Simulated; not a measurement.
All-electron atom: Th LXXXVIII in [He] 2s1.

All-electron calculation, non-relativistic Kohn-Sham, LB94 model potential, spin-polarised, spherical densities, point nucleus; open shells are filled with parallel spins first (spin-orbit coupling, left out, can overturn this in heavy ions); relativity is left out, which matters for an element this heavy. Program: a radial shooting solver on a logarithmic mesh with Libxc functionals.

Energy parts (Ry):
| part | energy |
|---|---|
| kinetic | 18034.1329 |
| electron-nucleus | -36258.3875 |
| Hartree | 311.8515 |
(The LB94 potential has no energy functional, so no total or exchange-correlation energy is given.)

Orbitals (lengths in bohr, moments of r in powers of bohr; r(max) is where P^2 peaks; r(90%) holds 90 % of the orbital's charge):
| orbital | occ. | eigenvalue (Ry) | <r^2> | <r> | r(max) | r(90%) |
|---|---|---|---|---|---|---|
| 1s up | 1 | -7935.940 | 0.0003739 | 0.01674 | 0.01115 | 0.0297 |
| 1s down | 1 | -7935.126 | 0.0003744 | 0.01675 | 0.01115 | 0.0297 |
| 2s down | 0 | -1954.426 | 0.005313 | 0.06747 | 0.05877 | 0.103 |
| 2s up | 1 | -1952.407 | 0.005333 | 0.06761 | 0.05889 | 0.103 |
| 2p down | 0 | -1945.649 | 0.003821 | 0.05640 | 0.04506 | 0.0903 |
| 2p up | 0 | -1941.259 | 0.003841 | 0.05655 | 0.04515 | 0.0905 |
| 3s up | 0 | -864.9094 | 0.02641 | 0.1525 | 0.1476 | 0.220 |
| 3s down | 0 | -864.8850 | 0.02641 | 0.1525 | 0.1475 | 0.220 |

The highest occupied level is 2s up at -26564 eV. The configuration is held as typed, so some empty levels lie below it. The density falls to 0.001 e/bohr^3 at r = 0.25 bohr. For comparison, the ionisation energy in NIST's Atomic Spectra Database is 31123 eV (theoretical). In exact Kohn-Sham theory the highest level is minus the ionisation energy, but local and semilocal functionals leave it too shallow, through self-interaction and a potential that decays too fast; potentials with the right tail come closer. The electron density at the nucleus is 4.883e+05 e/bohr^3. Spin moment in Bohr magnetons: 1. The spin density at the nucleus is 28259 e/bohr^3 (1s 199, 2s 28060).

Cost: the calculation behind this took 0.05 s (wall time) on one thread (processor not recorded).
